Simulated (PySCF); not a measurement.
BH₆P, charge -1, multiplicity 2. Atoms are numbered in the order given.

```xyz
8

B     -1.3819     0.0318     0.0000
H     -1.7362     0.6182     1.0204
H     -1.7746    -1.1387     0.0000
H     -1.7362     0.6182    -1.0204
P      0.6143    -0.0729     0.0000
H      0.9140    -0.2134     1.5357
H      0.9140    -0.2134    -1.5357
H      1.1139     1.2635     0.0000
```
Charge -1, spin multiplicity 2.

Geometry optimised at B3LYP-D3(BJ)/def2-SVPD. The spin state was assumed, not searched. The isomer is the one that the SMILES or the coordinates give; other isomers of the formula were not compared.

Level of theory: PBE/def2-TZVPD run with PySCF.

Isolated molecule, no solvent. A positive occupied level means that this level leaves the electron formally unbound; only the finite basis holds it.

| Property | Value |
|---|---|
| total energy | -369.56703 hartree |
| point group | Cs |
| α spin, highest occupied and lowest empty level | 1.41 and 3.40 eV |
| β spin, highest occupied and lowest empty level | -1.36 and 2.60 eV |
| dipole moment about the centre of nuclear charge | 0.548 e·Å |
| mean static polarisability | 85.8 bohr³ (12.72 Å³) |
| polarisability, principal values | 63.6, 86.5, 107.3 bohr³ |
| ⟨S²⟩ | 0.755 (pure state 0.75) |
